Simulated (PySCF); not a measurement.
CH6ClGeN. Atoms are numbered in the order given.

```xyz
10

C     -1.4813    -1.2882    -0.1104
Ge     0.0250    -0.1186    -0.4300
N      1.5694    -1.0683    -0.2846
Cl    -0.1009     1.4747     1.0712
H     -1.4948    -2.0957    -0.8566
H     -1.4041    -1.7281     0.8942
H     -2.4199    -0.7204    -0.1703
H      0.0364     0.5921    -1.7899
H      1.6787    -1.5765     0.5893
H      2.4198    -0.5401    -0.4615
```

The structure is a stationary point at PBE0-D3(BJ)/def2-SVP. The structure was generated by enumeration; whether it is a known compound was not checked. One conformer was computed; it need not be the lowest.

Level of theory: M06-2X/def2-TZVP in PySCF.

ESP charges are fitted to the potential on shells at 1.4 to 2.0 van der Waals radii. Atomic charges (e):

| atom | ESP fit | Mulliken | IAO | meta-Löwdin | Löwdin |
|---|---|---|---|---|---|
| C1 | -0.70 | -0.53 | -0.72 | -0.59 | (withheld) |
| Ge2 | 0.72 | 0.56 | 1.07 | 0.94 | 0.21 |
| N3 | -0.96 | -0.71 | -0.84 | -0.73 | (withheld) |
| Cl4 | -0.32 | -0.36 | -0.40 | -0.40 | 0.02 |
| H5 | 0.21 | 0.17 | 0.16 | 0.13 | 0.13 |
| H6 | 0.21 | 0.16 | 0.16 | 0.13 | 0.13 |
| H7 | 0.18 | 0.17 | 0.17 | 0.14 | 0.13 |
| H8 | -0.07 | 0.02 | -0.12 | -0.10 | (withheld) |
| H9 | 0.37 | 0.25 | 0.26 | 0.23 | 0.16 |
| H10 | 0.36 | 0.26 | 0.27 | 0.23 | 0.16 |

Q: Some entries are withheld; supply them. (The exact figures need the calculation; the answer reports its results.)

A: 
- C1, Löwdin: -0.51
- N3, Löwdin: -0.36
- H8, Löwdin: -0.06
